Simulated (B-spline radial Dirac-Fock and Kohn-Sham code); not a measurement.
# Fr⁴⁺: N6-O45O45 lines in intermediate coupling

System: the Fr⁴⁺ ion in the configuration [Xe] 4f14 5d10 6s2 6p3.

The computed values come from an atomic code on a B-spline grid: multi-electron Dirac-Fock with separately optimised hole states, Breit and Lamb-shift corrections added in first order. The two-hole levels come from diagonalising the Coulomb interaction among the jj configurations; intensities are independent-particle Coulomb rates. Kinetic energies are from the vacuum level. Electron correlation is not included. Open outer shells are spectators and are not coupled to the holes.

| kinetic energy (eV) | J | leading jj holes (weight) | leading LS term (weight) | intensity (%) |
| --- | --- | --- | --- | --- |
| 65.63 | 0 | O4O4 (0.92) | ¹S0 (0.68) | 19.6 |
| 70.56 | 2 | O4O4 (0.95) | ³F2 (0.46) | 24.4 |
| 73.75 | 4 | O4O5 (0.97) | ¹G4 (0.92) | 25.6 |
| 74.23 | 1 | O4O5 (1.00) | ³P1 (1.00) | 9.2 |
| 75.10 | 2 | O4O5 (0.94) | ³P2 (0.51) | 10.7 |
| 76.70 | 0 | O5O5 (0.92) | ³P0 (0.68) | 0.1 |
| 76.74 | 3 | O4O5 (1.00) | ³F3 (1.00) | 7.6 |
| 79.82 | 2 | O5O5 (0.99) | ¹D2 (0.50) | 1.6 |
| 81.50 | 4 | O5O5 (0.97) | ³F4 (0.92) | 1.1 |

The strongest line, by its leading LS label ¹G4, lies at 73.75 eV. The mean weight of the leading component is 0.96 in jj and 0.74 in LS coupling, so jj labels describe these levels better.

Run: 67 s of CPU time on 1 thread of Neoverse-V1 (shared host), peak memory 0.65 GiB.
